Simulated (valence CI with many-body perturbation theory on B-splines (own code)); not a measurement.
## Level structure of Ds76+

Calculated by valence CI with perturbative core correlation (CI+MBPT): six valence electrons over a frozen Dirac-Fock core [Ar] 3d10, radial functions for each j: 9 s, 9 p, 8 d, 6 f, 3 g, 1 h, with the one-electron correlation potential Σ1, the two-electron term Σ2, the three-electron term Σ3, Breit, model QED; selected CI, second order for the rest, scaled by the run's own slope (own B-spline code, finite nucleus).

The last digits are not significant, and no measured levels were compared; by estimate large intervals hold to a few tenths of a per cent, small ones and those within an open d or f shell to about a per cent. Among the levels kept, up to 900 cm⁻¹ of a level comes from second order outside the variational space, and about a tenth of that is noise between levels of different J, which matters for small intervals.

Levels 1 to 45 of 47, with energies above the lowest level, (4s^2 4p1/2^2 4p3/2^2) J=2. "Leading %" is the weight of the configuration and term that name the level; weights of strongly mixed levels are sums over their largest components and can fall short, so below about 35 % the name and the second component can differ from the true leading terms, or belong to a minority configuration. In the jj column 3d3/2^4 stands for four electrons in 3d with j = 3/2.

| No. | Configuration | Term | J | E (× 10³ cm⁻¹) | Leading % | Leading jj | g | Second component |
| --- | --- | --- | --- | --- | --- | --- | --- | --- |
| 1 | 4s2 4p4 | 3P | 2 | 0.00 | 67 | 4s^2 4p1/2^2 4p3/2^2 (100 %) | 1.323 | 33 % 4s2 4p4 1D |
| 2 | 4s2 4p4 | 1S | 0 | 125.96 | 66 | 4s^2 4p1/2^2 4p3/2^2 (100 %) |  | 34 % 4s2 4p4 3P |
| 3 | 4s2 4p3 4d | 3D° | 2 | 2343.8 | 33 | 4s^2 4p1/2^2 4p3/2 4d3/2 (100 %) | 1.045 | 19 % 4s2 4p3 4d 3F° |
| 4 | 4s2 4p3 4d | 3P° | 0 | 2387.7 | 65 | 4s^2 4p1/2^2 4p3/2 4d3/2 (100 %) |  | 23 % 4s2 4p3 4d 5D° |
| 5 | 4s2 4p3 4d | 3D° | 1 | 2401.5 | 36 | 4s^2 4p1/2^2 4p3/2 4d3/2 (100 %) | 1.075 | 28 % 4s2 4p3 4d 3P° |
| 6 | 4s2 4p3 4d | 3F° | 3 | 2403.6 | 27 | 4s^2 4p1/2^2 4p3/2 4d3/2 (99 %) | 1.065 | 22 % 4s2 4p3 4d 3G° |
| 7 | 4s2 4p3 4d | 3F° | 4 | 3605.5 | 52 | 4s^2 4p1/2^2 4p3/2 4d5/2 (100 %) | 1.241 | 23 % 4s2 4p3 4d 5D° |
| 8 | 4s2 4p3 4d | 3D° | 2 | 3677.1 | 34 | 4s^2 4p1/2^2 4p3/2 4d5/2 (99 %) | 1.213 | 22 % 4s2 4p3 4d 3P° |
| 9 | 4s2 4p3 4d | 3D° | 3 | 3813.7 | 47 | 4s^2 4p1/2^2 4p3/2 4d5/2 (99 %) | 1.216 | 15 % 4s2 4p3 4d 1F° |
| 10 | 4s2 4p3 4d | 3D° | 1 | 3871.5 | 32 | 4s^2 4p1/2^2 4p3/2 4d5/2 (99 %) | 1.068 | 29 % 4s2 4p3 4d 3P° |
| 11 | 4s2 4p2 4d2 | 3F | 2 | 4734.7 | 41 | 4s^2 4p1/2^2 4d3/2^2 (100 %) | 0.773 | 21 % 4s2 4p2 4d2 5G |
| 12 | 4s2 4p2 4d2 | 3P | 0 | 4870.4 | 59 | 4s^2 4p1/2^2 4d3/2^2 (100 %) |  | 24 % 4s2 4p2 4d2 5D |
| 13 | 4s2 4p2 4d2 | 3F | 3 | 6040.4 | 30 | 4s^2 4p1/2^2 4d3/2 4d5/2 (90 %) | 1.064 | 18 % 4s2 4p2 4d2 5G |
| 14 | 4s2 4p2 4d2 | 1G | 4 | 6063.1 | 20 | 4s^2 4p1/2^2 4d3/2 4d5/2 (76 %) | 1.033 | 17 % 4s2 4p2 4d2 3H |
| 15 | 4s2 4p2 4d2 | 3F | 2 | 6100.6 | 20 | 4s^2 4p1/2^2 4d3/2 4d5/2 (92 %) | 1.130 | 15 % 4s2 4p2 4d2 3P |
| 16 | 4s2 4p2 4d2 | 3P | 1 | 6143.9 | 38 | 4s^2 4p1/2^2 4d3/2 4d5/2 (100 %) | 1.495 | 30 % 4s2 4p2 4d2 5D |
| 17 | 4s2 4p3 4f | 3F | 3 | 6261.3 | 30 | 4s^2 4p1/2^2 4p3/2 4f5/2 (90 %) | 0.983 | 18 % 4s2 4p3 4f 3G |
| 18 | 4s2 4p3 4f | 3F | 2 | 6298.7 | 35 | 4s^2 4p1/2^2 4p3/2 4f5/2 (91 %) | 0.922 | 20 % 4s2 4p3 4f 3D |
| 19 | 4s2 4p3 4f | 3D | 1 | 6326.0 | 60 | 4s^2 4p1/2^2 4p3/2 4f5/2 (99 %) | 0.485 | 23 % 4s2 4p3 4f 5F |
| 20 | 4s2 4p3 4f | 3G | 4 | 6390.7 | 23 | 4s^2 4p1/2^2 4p3/2 4f5/2 (73 %) | 1.057 | 15 % 4s2 4p3 4f 3H |
| 21 | 4s2 4p3 4f | 3G | 5 | 6693.3 | 52 | 4s^2 4p1/2^2 4p3/2 4f7/2 (100 %) | 1.190 | 23 % 4s2 4p3 4f 5F |
| 22 | 4s2 4p3 4f | 3F | 3 | 6697.3 | 33 | 4s^2 4p1/2^2 4p3/2 4f7/2 (99 %) | 1.141 | 21 % 4s2 4p3 4f 3D |
| 23 | 4s2 4p3 4f | 3F | 4 | 6712.3 | 46 | 4s^2 4p1/2^2 4p3/2 4f7/2 (92 %) | 1.152 | 16 % 4s2 4p3 4f 1G |
| 24 | 4s2 4p4 | 3P | 1 | 6796.9 | 99 | 4s^2 4p1/2 4p3/2^3 (99 %) | 1.485 |  |
| 25 | 4s2 4p3 4f | 1D | 2 | 6807.3 | 28 | 4s^2 4p1/2^2 4p3/2 4f7/2 (98 %) | 1.041 | 19 % 4s2 4p3 4f 3F |
| 26 | 4s2 4p4 | 1D | 2 | 6857.5 | 66 | 4s^2 4p1/2 4p3/2^3 (98 %) | 1.144 | 32 % 4s2 4p4 3P |
| 27 | 4s2 4p2 4d2 | 3F | 4 | 7461.1 | 33 | 4s^2 4p1/2^2 4d5/2^2 (96 %) | 1.177 | 12 % 4s2 4p2 4d2 5D |
| 28 | 4s2 4p2 4d2 | 3P | 2 | 7495.4 | 22 | 4s^2 4p1/2^2 4d5/2^2 (98 %) | 1.188 | 16 % 4s2 4p2 4d2 1D |
| 29 | 4s2 4p2 4d2 | 3P | 0 | 7616.1 | 62 | 4s^2 4p1/2^2 4d5/2^2 (99 %) |  | 20 % 4s2 4p2 4d2 1S |
| 30 | 4s 4p5 | 3P° | 2 | 8520.0 | 93 | 4s 4p1/2^2 4p3/2^3 (93 %) | 1.472 |  |
| 31 | 4s2 4p2 4d 4f | 3H° | 4 | 8547.9 | 42 | 4s^2 4p1/2^2 4d3/2 4f5/2 (99 %) | 0.823 | 23 % 4s2 4p2 4d 4f 5I° |
| 32 | 4s2 4p2 4d 4f | 3F° | 2 | 8600.0 | 37 | 4s^2 4p1/2^2 4d3/2 4f5/2 (98 %) | 0.829 | 11 % 4s2 4p2 4d 4f 1D° |
| 33 | 4s 4p5 | 1P° | 1 | 8691.9 | 55 | 4s 4p1/2^2 4p3/2^3 (85 %) | 1.169 | 30 % 4s 4p5 3P° |
| 34 | 4s2 4p2 4d 4f | 3G° | 3 | 8700.3 | 39 | 4s^2 4p1/2^2 4d3/2 4f5/2 (98 %) | 0.817 | 16 % 4s2 4p2 4d 4f 5H° |
| 35 | 4s2 4p2 4d 4f | 3D° | 1 | 8786.5 | 35 | 4s^2 4p1/2^2 4d3/2 4f5/2 (98 %) | 0.880 | 11 % 4s2 4p2 4d 4f 1P° |
| 36 | 4s2 4p2 4d 4f | 3G° | 4 | 9042.9 | 23 | 4s^2 4p1/2^2 4d3/2 4f7/2 (99 %) | 1.059 | 9 % 4s2 4p2 4d 4f 1G° |
| 37 | 4s2 4p3 4d | 3F° | 2 | 9073.0 | 44 | 4s^2 4p1/2 4p3/2^2 4d3/2 (99 %) | 1.025 | 29 % 4s2 4p3 4d 5D° |
| 38 | 4s2 4p3 4d | 5D° | 1 | 9076.6 | 44 | 4s^2 4p1/2 4p3/2^2 4d3/2 (97 %) | 1.021 | 41 % 4s2 4p3 4d 3D° |
| 39 | 4s2 4p3 4d | 5D° | 0 | 9087.1 | 55 | 4s^2 4p1/2 4p3/2^2 4d3/2 (99 %) |  | 23 % 4s2 4p3 4d 3P° |
| 40 | 4s2 4p2 4d 4f | 3F° | 3 | 9087.3 | 25 | 4s^2 4p1/2^2 4d3/2 4f7/2 (98 %) | 1.138 | 11 % 4s2 4p2 4d 4f 3D° |
| 41 | 4s2 4p2 4d 4f | 3H° | 5 | 9112.8 | 28 | 4s^2 4p1/2^2 4d3/2 4f7/2 (97 %) | 1.030 | 14 % 4s2 4p2 4d 4f 3I° |
| 42 | 4s2 4p3 4d | 3G° | 3 | 9129.6 | 37 | 4s^2 4p1/2 4p3/2^2 4d3/2 (98 %) | 1.054 | 26 % 4s2 4p3 4d 3F° |
| 43 | 4s2 4p2 4d 4f | 3P° | 2 | 9141.5 | 25 | 4s^2 4p1/2^2 4d3/2 4f7/2 (99 %) | 1.302 | 10 % 4s2 4p2 4d 4f 3D° |
| 44 | 4s2 4p3 4d | 3G° | 4 | 9172.5 | 50 | 4s^2 4p1/2 4p3/2^2 4d3/2 (99 %) | 1.037 | 39 % 4s2 4p3 4d 1G° |
| 45 | 4s2 4p3 4d | 3F° | 2 | 9258.0 | 69 | 4s^2 4p1/2 4p3/2^2 4d3/2 (99 %) | 0.787 | 19 % 4s2 4p3 4d 1D° |

The ionisation energy to 4s2 4p3 2P°_3/2 of the next ion comes out as 6188.6 eV (NIST: 6190 ± 110 eV (theoretical)). All 47 levels together are meant to be complete up to 9404.7 × 10³ cm⁻¹.

Time and hardware: the calculation behind this took 19 min of wall time on one thread of Intel Xeon at 2.3 GHz. The host was shared, so the time is rough.
